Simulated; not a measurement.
Consider the redistribution: `[BH2][Zn][OH]` + `C[Si](N)(O)Br` → `[BH2][Zn][NH2]` + `C[Si](O)(O)Br`.

Isolated molecules relaxed with PBE0-D4/def2-TZVP; ΔE leaves out vibrations. CBS: MP2 limit from def2 TZ/QZ plus the TZ coupled-cluster correction, frozen cores. DFT in def2-TZVPP. B3LYP here is the variant with VWN-RPA as its local correlation; programs differ in this. For Br outer-core shells are correlated without core-valence functions, which leaves a few kJ/mol of doubt a bond. Scalar relativity is left out up to krypton. One conformer a species, not always the lowest.

`[BH2][Zn][OH]`:

```xyz
6

B    -0.217   -1.461    0.174
Zn    0.159    0.536    0.039
O     0.560    2.273    0.018
H    -0.942   -2.025   -0.595
H     0.273   -2.142    1.028
H     0.167    2.819   -0.664
```

`C[Si](N)(O)Br`:

Z-matrix (Å, degrees):
```
C
Si 1 1.848
H 1 1.093 2 109.9
H 1 1.093 2 110.9 3 -120.2
H 1 1.091 2 110.6 3 120.2
N 2 1.694 1 110.1 3 62.0
O 2 1.637 1 114.9 3 -58.0
Br 2 2.263 1 106.5 3 -173.8
H 6 1.007 2 120.7 1 42.1
H 6 1.007 2 120.1 1 -170.5
H 7 0.958 2 116.3 1 -97.8
```

`[BH2][Zn][NH2]`:

Cartesian coordinates in Å:
```
B 1.097 -0.594 -1.460
Zn -0.070 0.038 0.083
N -1.125 0.602 1.445
H 1.810 0.150 -2.074
H 1.123 -1.737 -1.820
H -1.139 1.540 1.811
H -1.696 0.001 2.016
```

`C[Si](O)(O)Br`:

Z-matrix (Å, degrees):
```
C
Si 1 1.840
H 1 1.091 2 110.6
H 1 1.091 2 110.8 3 -120.5
H 1 1.093 2 109.6 3 119.7
O 2 1.636 1 113.9 3 -178.6
O 2 1.627 1 107.4 3 -57.3
Br 2 2.244 1 109.5 3 62.7
H 6 0.958 2 117.5 1 -101.9
H 7 0.959 2 117.9 1 -175.2
```

| level | ΔE (eV) |
| --- | --- |
| B3LYP | -0.16 |
| MP2/def2-QZVPP | -0.14 |

**Question.** What does CCSD(T)/CBS give? (Estimate.)

**Answer.** Computed: -0.14 eV. The listed levels differ from it by -0.02, 0.00 eV.

Largest T1 diagnostic among the species: 0.017.

CCSD(T)/CBS has its own doubt, a few kJ/mol and more with outer-core shells, so smaller differences from it don't rank the levels.

Wall-clock times of runs on species here (6 to 11 atoms): PBE0-D4/def2-TZVPP single point (4 runs), 2.6 to 7 s each on 2 threads; MP2/def2-QZVPP single point (2 runs), 3.9 to 6.5 s each on one NVIDIA H100 GPU, with 2 threads; PBE0-D4/def2-TZVP relaxation (4 runs), 20 to 36 s each on 2 threads, plus one NVIDIA H100 GPU for 2 of the runs; PBE0-D4/def2-TZVP vibrational analysis (3 runs), 62 to 87 s each on 2 threads, plus one NVIDIA H100 GPU for one of the runs. They ran on AMD EPYC 7R13 or Arm Neoverse V1. The hosts and some GPUs were shared with other jobs. The program was a development build.
